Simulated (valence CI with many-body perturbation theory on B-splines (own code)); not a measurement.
E1 transitions of Mt⁵⁺

Method: relativistic CI+MBPT: four valence electrons over a frozen Dirac-Fock core [Rn] 5f14, radial functions for each j: 7 s, 7 p, 8 d, 6 f, 4 g, 1 h, with the one-electron correlation potential Σ1, the two-electron term Σ2, the three-electron term Σ3, Breit, model QED; selected CI, second order for the rest, scaled by the run's own slope (own B-spline code, finite nucleus).

No measured spectrum was set against this ion. As an estimate, terms of the open shell hold to 2 to 4 % of their energy, and close levels can change places; different configurations can be misplaced against each other by 1,000 to 8,000 cm⁻¹. Among the levels kept, up to 320 cm⁻¹ of a level comes from second order outside the variational space, and about a tenth of that is noise between levels of different J, which matters for small intervals. The start configuration was taken from a lighter ion of the sequence.

Lines 151 to 200 of 600 in falling wavelength, among levels below 251950 cm⁻¹, chosen from the strongest by gf and those to the six lowest levels. Wavelengths and rates use the calculated energies, so an error of 2000 cm⁻¹ moves a line at 759.8 Å by 1.5 % and its rate by three times that or more. Electric multipoles are in the length gauge, E1 and E2 with the static RPA response of the core. Weak lines are less certain than strong ones. Lines between different terms over intervals too small for the method are left out, as are lines whose strength nearly cancels. Where a level lies close to another of its J and parity, the split of strength between their lines is uncertain. The highest levels of a list are the least certain.

Levels are named by their leading jj configuration (3d3/2^4 stands for four electrons in 3d with j = 3/2), which in mixed levels can hold well under half, so a name can repeat and another be missing. Letters in brackets count levels of one name in rising energy.

```csv
λ vac (Å),Upper,Lower,A (s⁻¹),S (a.u.) with core polarisation,S without
759.8,(6d3/2 6d5/2^2 7p1/2) J=3 [a],(6d3/2^2 6d5/2^2) J=4 [a],3.44e+08,5.21e-01,7.20e-01
759.6,(6d3/2 6d5/2^2 7p3/2) J=2 [d],(6d3/2 6d5/2^2 7s) J=3 [c],4.46e+08,4.82e-01,6.38e-01
759.4,(6d3/2 6d5/2^2 7p3/2) J=4 [e],(6d3/2 6d5/2^2 7s) J=5 [b],7.18e+08,1.40e+00,1.80e+00
758.3,(6d3/2 6d5/2^2 7p3/2) J=4 [b],(6d3/2 6d5/2^2 7s) J=3 [a],3.00e+08,5.81e-01,7.83e-01
758.2,(6d3/2^2 6d5/2 7p3/2) J=1 [c],(6d3/2^2 6d5/2 7s) J=0,1.25e+09,8.09e-01,1.04e+00
757.4,(6d3/2^2 6d5/2 7p3/2) J=5 [b],(6d3/2^2 6d5/2 7s) J=4 [b],1.26e+09,2.98e+00,3.72e+00
757.4,(6d3/2^3 7p3/2) J=3,(6d3/2^2 6d5/2^2) J=2 [b],7.40e+08,1.11e+00,1.42e+00
757.3,(6d3/2 6d5/2^2 7p3/2) J=4 [f],(6d3/2 6d5/2^2 7s) J=4 [d],8.66e+08,1.67e+00,2.18e+00
756.8,(6d5/2^2 7s 7p1/2) J=2,(6d3/2 6d5/2^2 7s) J=3 [b],5.87e+08,6.28e-01,8.20e-01
756.5,(6d3/2 6d5/2^2 7p3/2) J=2 [a],(6d3/2 6d5/2^2 7s) J=2 [a],5.23e+08,5.58e-01,7.27e-01
756.3,(6d3/2 6d5/2^2 7p3/2) J=3 [a],(6d3/2 6d5/2^2 7s) J=4 [b],3.45e+08,5.16e-01,6.60e-01
756.0,(6d3/2 6d5/2^2 7p3/2) J=3 [e],(6d3/2^2 7s^2) J=2,3.89e+08,5.81e-01,7.20e-01
755.4,(6d3/2 6d5/2^2 7p3/2) J=3 [b],(6d3/2 6d5/2^2 7s) J=2 [b],7.40e+08,1.10e+00,1.40e+00
755.0,(6d3/2^3 7p1/2) J=1,(6d3/2^4) J=0,2.14e+09,1.37e+00,1.84e+00
754.5,(6d3/2 6d5/2^2 7p3/2) J=3 [d],(6d3/2 6d5/2^2 7s) J=3 [b],1.37e+09,2.03e+00,2.59e+00
752.7,(6d3/2^2 6d5/2 7p3/2) J=6,(6d3/2^2 6d5/2 7s) J=5,2.82e+09,7.72e+00,9.79e+00
752.6,(6d3/2 6d5/2^2 7p1/2) J=3 [a],(6d3/2^2 6d5/2^2) J=2 [a],1.20e+09,1.77e+00,2.39e+00
751.7,(6d3/2^2 6d5/2 7p1/2) J=4 [b],(6d3/2^3 6d5/2) J=3,5.09e+08,9.60e-01,1.28e+00
750.7,(6d3/2 6d5/2 7s 7p1/2) J=2 [a],(6d3/2^2 6d5/2 7s) J=2 [d],5.06e+08,5.28e-01,7.08e-01
750.6,(6d3/2^2 6d5/2 7p1/2) J=3 [b],(6d3/2^3 6d5/2) J=2,1.30e+09,1.89e+00,2.55e+00
750.6,(6d3/2 6d5/2^2 7p3/2) J=3 [e],(6d3/2 6d5/2^2 7s) J=2 [c],1.19e+09,1.74e+00,2.27e+00
750.2,(6d5/2^3 7p1/2) J=3,(6d3/2 6d5/2^3) J=3 [c],9.33e+08,1.36e+00,1.84e+00
749.8,(6d3/2 6d5/2 7s 7p1/2) J=4 [b],(6d3/2^2 6d5/2 7s) J=3 [b],4.39e+08,8.22e-01,1.05e+00
749.4,(6d3/2^2 6d5/2 7p1/2) J=1 [a],(6d3/2^3 6d5/2) J=1,7.18e+08,4.48e-01,6.08e-01
748.3,(6d5/2^2 7s 7p1/2) J=3 [b],(6d3/2^2 7s^2) J=2,9.16e+08,1.33e+00,1.69e+00
747.7,(6d3/2^2 6d5/2 7p3/2) J=4 [b],(6d3/2^2 6d5/2 7s) J=5,4.91e+08,9.12e-01,1.21e+00
745.0,(6d5/2^3 7p1/2) J=4 [a],(6d3/2 6d5/2^3) J=3 [a],5.00e+08,9.19e-01,1.24e+00
744.9,(6d3/2 6d5/2^2 7p3/2) J=4 [b],(6d3/2 6d5/2^2 7s) J=4 [b],6.00e+08,1.10e+00,1.52e+00
744.6,(6d3/2^2 7s 7p3/2) J=3,(6d3/2 6d5/2^2 7s) J=4 [c],3.66e+08,5.21e-01,6.45e-01
744.5,(6d3/2 6d5/2^2 7p3/2) J=4 [e],(6d3/2 6d5/2^2 7s) J=3 [b],6.79e+08,1.24e+00,1.60e+00
744.4,(6d3/2 6d5/2^2 7p1/2) J=6,(6d3/2^2 6d5/2^2) J=6,1.42e+09,3.75e+00,5.16e+00
744.1,(6d3/2 6d5/2 7s 7p1/2) J=2 [c],(6d3/2 6d5/2^3) J=1 [b],6.92e+08,7.03e-01,9.63e-01
743.6,(6d3/2^2 6d5/2 7p1/2) J=4 [b],(6d3/2^3 6d5/2) J=4,2.59e+09,4.72e+00,6.35e+00
743.6,(6d3/2 6d5/2^2 7p3/2) J=2 [d],(6d3/2 6d5/2^2 7s) J=3 [b],6.88e+08,6.98e-01,8.92e-01
743.5,(6d3/2 6d5/2^2 7p3/2) J=6 [b],(6d3/2 6d5/2^2 7s) J=6,2.22e+09,5.84e+00,7.57e+00
743.0,(6d5/2^2 7s 7p1/2) J=3 [b],(6d3/2 6d5/2^2 7s) J=2 [c],4.32e+08,6.13e-01,8.29e-01
742.8,(6d5/2^3 7p1/2) J=4 [b],(6d3/2 6d5/2^3) J=5,6.12e+08,1.11e+00,1.53e+00
742.7,(6d3/2^2 6d5/2 7p1/2) J=0,(6d3/2^3 6d5/2) J=1,7.64e+08,1.54e-01,2.08e-01
742.7,(6d3/2 6d5/2^2 7p3/2) J=3 [b],(6d3/2 6d5/2^2 7s) J=2 [a],1.55e+09,2.19e+00,2.80e+00
742.3,(6d3/2 6d5/2^2 7p1/2) J=2 [d],(6d3/2^2 6d5/2^2) J=2 [c],6.21e+08,6.27e-01,8.44e-01
741.2,(6d5/2^3 7p1/2) J=5,(6d3/2 6d5/2^3) J=5,5.37e+08,1.19e+00,1.65e+00
740.9,(6d5/2^3 7p1/2) J=3,(6d3/2 6d5/2^2 7s) J=4 [a],3.99e+08,5.60e-01,7.68e-01
740.7,(6d3/2^2 6d5/2 7p3/2) J=5 [b],(6d3/2^2 6d5/2 7s) J=5,4.99e+08,1.10e+00,1.31e+00
739.8,(6d3/2 6d5/2^2 7p1/2) J=5 [a],(6d3/2^2 6d5/2^2) J=4 [a],4.28e+08,9.41e-01,1.27e+00
739.6,(6d5/2^2 7s 7p1/2) J=5,(6d3/2 6d5/2^2 7s) J=6,7.72e+08,1.70e+00,2.42e+00
739.5,(6d3/2^2 6d5/2 7p3/2) J=3 [d],(6d3/2^2 6d5/2 7s) J=4 [b],2.35e+09,3.28e+00,4.31e+00
739.5,(6d3/2^2 6d5/2 7p3/2) J=3 [d],(6d3/2^2 6d5/2 7s) J=3 [b],9.76e+08,1.36e+00,1.75e+00
739.4,(6d5/2^3 7p1/2) J=4 [b],(6d3/2^2 6d5/2^2) J=4 [c],5.32e+08,9.55e-01,1.26e+00
738.8,(6d5/2^2 7s 7p1/2) J=4,(6d3/2 6d5/2^2 7s) J=3 [b],1.04e+09,1.86e+00,2.35e+00
738.5,(6d3/2 6d5/2^2 7p1/2) J=3 [c],(6d3/2^2 6d5/2^2) J=2 [b],8.41e+08,1.17e+00,1.57e+00
```

The calculation behind this took 6.3 min of wall time on one thread of Intel Xeon at 2.3 GHz. The host was shared with other jobs.
